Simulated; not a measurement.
```yaml
crystal:
  periodic: [false, false, false]
  atoms:
    - {symbol: Cr, position_ang: [-0.372145, -0.214170, -0.005941]}
    - {symbol: F, position_ang: [0.170631, 0.087976, 1.657959]}
    - {symbol: F, position_ang: [0.201514, 0.126184, -1.652008]}
basis:
  gaussian: {orbitals: def2-TZVP, initial_orbitals: start.molden}
magnetization: {spin_polarized: true, initial_magnetization: 4}
hamiltonian: {xc: {name: LC-wPBE, parameters: {omega: 0.1}}}
scf: {omitted_lower_state_checks: [starts]}
output: {orbitals: {seedname: orbitals}}
```

The file start.molden holds the orbitals of an earlier run on this structure, at another level or in another basis.

```sh
$ dft run in.yaml --threads 2 --pin off --events-out ev --progress --plain --max-ram 4352MiB
```

Output, abridged:

```
Error: YAML parse error: error: line 10 column 19: hamiltonian.xc: the parameter omega has a unit: it is given as 0.1/bohr or 0.1/angstrom
 8 |   gaussian: {orbitals: def2-TZVP, initial_orbitals: start.molden}
 9 | magnetization: {spin_polarized: true, initial_magnetization: 4}
10 | hamiltonian: {xc: {name: LC-wPBE, parameters: {omega: 0.1}}}
11 | scf: {omitted_lower_state_checks: [starts]}
12 | output: {orbitals: {seedname: orbitals}}
```

Question: Can the result of this run be used?

Answer: No. The program refused the input. The range parameter needs its unit, as in omega: 0.1/bohr.

The run behind this (3 atoms in its input) lasted 0.05 s of wall time on 2 threads of Arm Neoverse V2. The host was shared, so the time is rough. The program was a development build.
